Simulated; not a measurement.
Values are calculated unless marked as measured or tabulated.
Effect of the nuclear size on the francium ion Fr2+, [Hg] 6p5. Code: a radial shooting solver on a logarithmic mesh with Libxc functionals. Model: Dirac Kohn-Sham, LDA (Slater exchange, Perdew-Wang correlation), spin-unpolarised, spherical densities, finite nucleus; open shells are shared between the two j in proportion to 2j + 1; Fermi nuclear charge, rms radius 5.6951 fm. The rms radius is varied about that value; shifts are against it.

[
 {"rms radius (fm)": "4.9775", "total energy shift (eV)": "-52.3", "density at nucleus (e/bohr^3)": "4.351e+06", "1s1/2 shift (meV)": "-20600", "2s1/2 shift (meV)": "-3280", "5p1/2 shift (meV)": "-0.253", "6s1/2 shift (meV)": "-7.73", "6p1/2 shift (meV)": "0.292", "6p3/2 shift (meV)": "0.769", "7s1/2 (empty) shift (meV)": "-1.49"},
 {"rms radius (fm)": "5.3249", "total energy shift (eV)": "-27.4", "density at nucleus (e/bohr^3)": "4.208e+06", "1s1/2 shift (meV)": "-10800", "2s1/2 shift (meV)": "-1720", "5p1/2 shift (meV)": "-0.134", "6s1/2 shift (meV)": "-4.05", "6p1/2 shift (meV)": "0.153", "6p3/2 shift (meV)": "0.403", "7s1/2 (empty) shift (meV)": "-0.783"},
 {"rms radius (fm)": "5.6951", "total energy shift (eV)": "0", "density at nucleus (e/bohr^3)": "4.069e+06", "1s1/2 shift (meV)": "0.000", "2s1/2 shift (meV)": "0.000", "5p1/2 shift (meV)": "0.000", "6s1/2 shift (meV)": "0.000", "6p1/2 shift (meV)": "0.000", "6p3/2 shift (meV)": "0.000", "7s1/2 (empty) shift (meV)": "0.000"},
 {"rms radius (fm)": "6.1222", "total energy shift (eV)": "32.8", "density at nucleus (e/bohr^3)": "3.926e+06", "1s1/2 shift (meV)": "12900", "2s1/2 shift (meV)": "2060", "5p1/2 shift (meV)": "0.166", "6s1/2 shift (meV)": "4.84", "6p1/2 shift (meV)": "-0.182", "6p3/2 shift (meV)": "-0.482", "7s1/2 (empty) shift (meV)": "0.936"},
 {"rms radius (fm)": "6.4127", "total energy shift (eV)": "55.8", "density at nucleus (e/bohr^3)": "3.836e+06", "1s1/2 shift (meV)": "21900", "2s1/2 shift (meV)": "3500", "5p1/2 shift (meV)": "0.285", "6s1/2 shift (meV)": "8.24", "6p1/2 shift (meV)": "-0.309", "6p3/2 shift (meV)": "-0.820", "7s1/2 (empty) shift (meV)": "1.59"}
]

Slopes of the eigenvalues against <r^2> in GHz/fm^2, as finite differences over the two radii next to the reference (eigenvalue slopes, not the field-shift constants of lines): 1s1/2 627000, 2s1/2 100000, 5p1/2 7.95, 6s1/2 236, 6p1/2 -8.88, 6p3/2 -23.4, 7s1/2 (empty) 45.5.

Time and hardware: 5 timed runs behind this took 0.19 s of wall time each, on one thread (processor not recorded).
